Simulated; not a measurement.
# Nudged elastic band run: CH$_{5}$BN$_{2}$O

Input file:

```yaml
crystal:
  periodic: [false, false, false]
  atoms:
    - { symbol: "N", position_ang: [-0.249496, 1.483624, 0.504034] }
    - { symbol: C, position_ang: [0.222453, 0.570722, 1.269152] }
    - { symbol: O, position_ang: [0.45513, -0.696141, 0.889318] }
    - { symbol: B, position_ang: [0.226254, -1.239158, -0.400028] }
    - { symbol: "N", position_ang: [-0.286375, -0.479002, -1.449674] }
    - { symbol: H, position_ang: [-0.335392, 2.366, 1.028553] }
    - { symbol: H, position_ang: [0.498759, 0.707899, 2.339324] }
    - { symbol: H, position_ang: [0.512373, -2.41432, -0.513414] }
    - { symbol: H, position_ang: [-0.507819, 0.511786, -1.285868] }
    - { symbol: H, position_ang: [-0.452888, -0.862611, -2.378297] }
basis:
  gaussian: { orbitals: def2-SVP }
hamiltonian:
  xc: pbe
neb:
  order_check: false
  images: 7
  f_tol: 0.05
  max_iterations: 60
  final_atoms:
    - { symbol: "N", position_ang: [-0.4335733, 1.26575952, 0.45720063] }
    - { symbol: C, position_ang: [0.35384345, 0.61718048, 1.23854883] }
    - { symbol: O, position_ang: [0.88062509, -0.59168125, 0.98097209] }
    - { symbol: B, position_ang: [0.82240129, -1.53363926, -0.0935773] }
    - { symbol: "N", position_ang: [-0.23259027, -0.81508672, -1.23692986] }
    - { symbol: H, position_ang: [-0.70011675, 2.16733238, 0.87824999] }
    - { symbol: H, position_ang: [0.69248265, 0.99051344, 2.23250486] }
    - { symbol: H, position_ang: [-0.99837386, -1.49367122, -1.37052196] }
    - { symbol: H, position_ang: [-0.59059662, 0.14123305, -0.95697551] }
    - { symbol: H, position_ang: [0.28889732, -0.79914143, -2.12637175] }
  initial_path:
    images:
      - { positions_ang: [[-0.249496, 1.483624, 0.504034], [0.222453, 0.570722, 1.269152], [0.45513, -0.696141, 0.889318], [0.226254, -1.239158, -0.400028], [-0.286375, -0.479002, -1.449674], [-0.335392, 2.366, 1.028553], [0.498759, 0.707899, 2.339324], [0.512373, -2.41432, -0.513414], [-0.507819, 0.511786, -1.285868], [-0.452888, -0.862611, -2.378297]] }
      - { positions_ang: [[-0.29905909, 1.42665112, 0.56844887], [0.25494114, 0.57489063, 1.30648701], [0.5433884, -0.68196228, 0.90032776], [0.31619167, -1.23828063, -0.39518573], [-0.30017978, -0.49740709, -1.44418246], [-0.46616256, 2.32851389, 1.05212044], [0.5576698, 0.77101872, 2.34928052], [0.25543875, -2.24787834, -0.60923928], [-0.32873441, 0.45739233, -1.39077105], [-0.45049493, -0.94413934, -2.33418607]] }
      - { positions_ang: [[-0.34862218, 1.36967824, 0.63286374], [0.28742929, 0.57905925, 1.34382203], [0.6316468, -0.66778357, 0.91133753], [0.40612934, -1.23740327, -0.39034346], [-0.31398456, -0.51581219, -1.43869092], [-0.59693312, 2.29102778, 1.07568787], [0.6165806, 0.83413845, 2.35923704], [-0.00149549, -2.08143667, -0.70506457], [-0.14964982, 0.40299866, -1.4956741], [-0.44810185, -1.02566769, -2.29007515]] }
      - { positions_ang: [[-0.39818527, 1.31270536, 0.69727861], [0.31991743, 0.58322788, 1.38115704], [0.7199052, -0.65360485, 0.92234729], [0.49606701, -1.2365259, -0.3855012], [-0.32778933, -0.53421728, -1.43319939], [-0.72770367, 2.25354167, 1.09925531], [0.67549139, 0.89725817, 2.36919356], [-0.25842974, -1.91499501, -0.80088985], [0.02943476, 0.34860499, -1.60057715], [-0.44570878, -1.10719603, -2.24596422]] }
      - { positions_ang: [[-0.44774836, 1.25573248, 0.76169348], [0.35240557, 0.58739651, 1.41849206], [0.8081636, -0.63942613, 0.93335705], [0.58600468, -1.23564854, -0.38065893], [-0.34159411, -0.55262238, -1.42770785], [-0.85847423, 2.21605556, 1.12282274], [0.73440219, 0.96037789, 2.37915008], [-0.51536398, -1.74855334, -0.89671514], [0.20851935, 0.29421133, -1.7054802], [-0.44331571, -1.18872438, -2.2018533]] }
      - { positions_ang: [[-0.44420459, 1.25823924, 0.68557027], [0.35276504, 0.5948425, 1.37350625], [0.82627897, -0.62748991, 0.94526081], [0.64510383, -1.31014622, -0.30888852], [-0.31434315, -0.61823846, -1.38001335], [-0.81888486, 2.20387477, 1.06167955], [0.72392231, 0.96791178, 2.34248877], [-0.63611645, -1.68483281, -1.01516684], [0.00874036, 0.25596676, -1.51835403], [-0.26026245, -1.09132864, -2.18298291]] }
      - { positions_ang: [[-0.44066083, 1.260746, 0.60944706], [0.35312451, 0.60228849, 1.32852044], [0.84439435, -0.61555369, 0.95716457], [0.70420299, -1.3846439, -0.23711811], [-0.28709219, -0.68385455, -1.33231886], [-0.77929549, 2.19169397, 1.00053636], [0.71344242, 0.97544566, 2.30582747], [-0.75686892, -1.62111228, -1.13361855], [-0.19103863, 0.21772219, -1.33122786], [-0.0772092, -0.9939329, -2.16411253]] }
      - { positions_ang: [[-0.43711706, 1.26325276, 0.53332385], [0.35348398, 0.60973449, 1.28353464], [0.86250972, -0.60361747, 0.96906833], [0.76330214, -1.45914158, -0.16534771], [-0.25984123, -0.74947063, -1.28462436], [-0.73970612, 2.17951318, 0.93939318], [0.70296253, 0.98297955, 2.26916616], [-0.87762139, -1.55739175, -1.25207026], [-0.39081762, 0.17947762, -1.14410169], [0.10584406, -0.89653716, -2.14524214]] }
      - { positions_ang: [[-0.4335733, 1.26575952, 0.45720063], [0.35384345, 0.61718048, 1.23854883], [0.88062509, -0.59168125, 0.98097209], [0.82240129, -1.53363926, -0.0935773], [-0.23259027, -0.81508672, -1.23692986], [-0.70011675, 2.16733238, 0.87824999], [0.69248265, 0.99051344, 2.23250486], [-0.99837386, -1.49367122, -1.37052196], [-0.59059662, 0.14123305, -0.95697551], [0.28889732, -0.79914143, -2.12637175]] }
```

Command:

```bash
$ dft run input.yaml --threads 2 --pin off --max-ram 3072MiB --backend cpu --events-out ev --progress --plain --runs-dir out
```

Output, in part (warnings, iteration lines, the closing report on the highest movable image, with atoms numbered from 0):

```
NEB end point (image 0): max|allowed force component| = 2.710e-3 eV/Å (the criterion of neb.relax_end_points is 1.000e-2)
NEB end point (image 8): max|allowed force component| = 1.712e-2 eV/Å (the criterion of neb.relax_end_points is 1.000e-2)
NEB iter   1: max|band force component| = 9.323e0 eV/Å  barrier→ = 6.4326 eV  barrier← = 2.5988 eV  Δτ_max = 0.2000 Å  (301 SCF iters)
NEB iter   2: max|band force component| = 3.726e0 eV/Å  barrier→ = 4.9213 eV  barrier← = 1.0875 eV  Δτ_max = 0.1997 Å  (245 SCF iters)
NEB iter   3: max|band force component| = 2.809e0 eV/Å  barrier→ = 4.5161 eV  barrier← = 0.6823 eV  Δτ_max = 0.1963 Å  (238 SCF iters)
NEB iter   4: max|band force component| = 1.790e0 eV/Å  barrier→ = 4.2674 eV  barrier← = 0.4336 eV  Δτ_max = 0.1983 Å  (217 SCF iters)
NEB iter   5: max|band force component| = 5.933e-1 eV/Å  barrier→ = 4.2018 eV  barrier← = 0.3680 eV  Δτ_max = 0.1222 Å  (218 SCF iters)
NEB iter   6: max|band force component| = 5.628e-1 eV/Å  barrier→ = 4.1852 eV  barrier← = 0.3514 eV  Δτ_max = 0.0684 Å  (216 SCF iters)
NEB iter   7: max|band force component| = 6.979e-1 eV/Å  barrier→ = 4.1887 eV  barrier← = 0.3549 eV  CI = image 6  Δτ_max = 0.1947 Å  (218 SCF iters)
NEB iter   8: max|band force component| = 6.484e-1 eV/Å  barrier→ = 4.3510 eV  barrier← = 0.5172 eV  CI = image 6  Δτ_max = 0.1305 Å  (222 SCF iters)
NEB iter   9: max|band force component| = 1.306e0 eV/Å  barrier→ = 4.3293 eV  barrier← = 0.4955 eV  CI = image 6  Δτ_max = 0.0639 Å  (223 SCF iters)
NEB iter  10: max|band force component| = 3.733e-1 eV/Å  barrier→ = 4.3740 eV  barrier← = 0.5402 eV  CI = image 6  Δτ_max = 0.0677 Å  (224 SCF iters)
NEB iter  11: max|band force component| = 2.601e-1 eV/Å  barrier→ = 4.3781 eV  barrier← = 0.5443 eV  CI = image 6  Δτ_max = 0.0286 Å  (221 SCF iters)
NEB iter  12: max|band force component| = 1.662e-1 eV/Å  barrier→ = 4.3753 eV  barrier← = 0.5415 eV  CI = image 6  Δτ_max = 0.0179 Å  (224 SCF iters)
NEB iter  13: max|band force component| = 7.396e-2 eV/Å  barrier→ = 4.3745 eV  barrier← = 0.5407 eV  CI = image 6  Δτ_max = 0.0042 Å  (225 SCF iters)
NEB iter  14: max|band force component| = 3.880e-2 eV/Å  barrier→ = 4.3742 eV  barrier← = 0.5404 eV  CI = image 6  Δτ_max = 0.0000 Å  (448 SCF iters)
Total energy: -6806.17298585 eV, -250.1222438404 hartree
Atom 0 at    -0.441832     1.311183     0.508575 Å, force    -0.007262     0.008390    -0.003263 eV/Å
Atom 1 at     0.301166     0.584393     1.261665 Å, force     0.020110    -0.039058    -0.002769 eV/Å
Atom 2 at     0.690262    -0.674163     0.979506 Å, force    -0.010716     0.031159     0.019459 eV/Å
Atom 3 at     0.639780    -1.412331    -0.230625 Å, force    -0.019459    -0.000154    -0.029331 eV/Å
Atom 4 at    -0.143562    -0.657921    -1.313473 Å, force     0.014690    -0.006271     0.002905 eV/Å
Atom 5 at    -0.602878     2.228229     0.951237 Å, force    -0.002220    -0.001584    -0.002449 eV/Å
Atom 6 at     0.704715     0.901731     2.250485 Å, force    -0.000767     0.005185     0.000223 eV/Å
Atom 7 at    -0.614820    -1.727168    -0.999805 Å, force     0.009146     0.006594     0.004774 eV/Å
Atom 8 at    -0.555148     0.296477    -1.125832 Å, force    -0.003324     0.002897     0.010703 eV/Å
Atom 9 at     0.105317    -0.901631    -2.278634 Å, force    -0.000198    -0.007158    -0.000253 eV/Å
Dipole moment:    -0.343653     0.825616    -0.175068 e Å
```

The run converged. Neighbouring images differ by up to 1.7 eV, so the band resolves the path poorly. A vibrational analysis at the climbing image gives one clearly imaginary mode, 1375i cm⁻¹: a first-order saddle point. The orbitals stay closed-shell, which can raise the energy where a bond breaks towards radicals; this wasn't checked here.

Final band (atoms are numbered from 1 in the order of the input):

```csv
image,path coordinate (Å),energy (eV),B4–H8 (Å),N5–H8 (Å)
0,0.00,0.00,1.21,2.29
1,0.38,0.03,1.21,2.29
2,0.76,0.14,1.21,2.26
3,1.13,0.57,1.21,2.14
4,1.51,1.63,1.22,1.89
5,1.89,3.34,1.30,1.56
6,2.27,4.37,1.50,1.21
7,2.71,3.93,1.97,1.04
8,3.16,3.83,2.22,1.03
```

Time of the run: 4.1 min on 2 threads of Arm Neoverse N1, on a shared host, peak memory 0.13 GiB.
